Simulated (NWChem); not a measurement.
```csv
,SMILES,formula,geometry optimised at
A,C(=C=C)(CCl)F,C4H4ClF,PBE0/def2-SVP
B,S[Si](F)(S)S,SiH3S3F,PBE0/def2-SVP
C,[OH][Al]([SH])[SH],AlH3S2O,PBE0/def2-SVP
D,C([SiH2]C#C)(F)F,C3H4F2Si,B3LYP/6-31G* (spherical d)
```

Question: Rank by dipole moment, lowest first, as NWChem gives it at TPSS/aug-cc-pVDZ. Flexible species stand in one conformer each, which need not be the lowest.

Answer: B (0.42 D), C (0.93 D), D (2.23 D), A (2.83 D)
